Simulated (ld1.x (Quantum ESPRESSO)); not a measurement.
**Pseudopotential generation for fermium (Fm): TM, PBE, scalar-relativistic.**

| Quantity | Value |
| --- | --- |
| Element | fermium (Fm) |
| Generator | ld1.x (Quantum ESPRESSO) 7.5 |
| Type | norm-conserving Troullier–Martins (Kleinman–Bylander form) |
| Functional | PBE |
| Relativity | scalar-relativistic |
| Frozen core | [Rn] |
| Valence charge | 14 |
| Reference configuration | 5f12 6d0 7s0 7p0 (charge +2) |
| Partial waves | 7s (bound, empty): rc 2.20 bohr; 7p (bound, empty): rc 3.70 bohr; 6d (bound, empty): rc 2.90 bohr; 5f (bound): rc 1.25 bohr |
| Local potential | all-electron potential smoothed inside 3.50 bohr (lloc = -1) |
| Core correction | none |

Does the generator finish with these settings?

Yes, a potential is produced and its reference levels are reproduced.

Estimate the cutoffs (Ry, on a coarse ladder) from which the occupation-weighted sum of valence levels, in a spherical-Bessel basis at the reference potential, stays within 10 and 1 mRy of its value at 400 Ry.

180 Ry and 260 Ry.

What does a ghost test show?

Ghost state, extra bound levels that the all-electron valence spectrum of the same l lacks: p at -854.8 eV. A true bound ghost makes a file unfit for plane-wave use.

Its largest configuration-test error is +474 meV (5f12 6d0 7s2 7p0). 3 of 7 tests not solved or not reliable. Not counted: 5f11 6d0 7s0 7p0 (solver errors, printed error -1.4 eV); 5f13 6d0 7s0 7p0 (solver errors, printed error -1.0 eV).

Cost: the run behind this needed 2 s on one thread (processor not recorded).
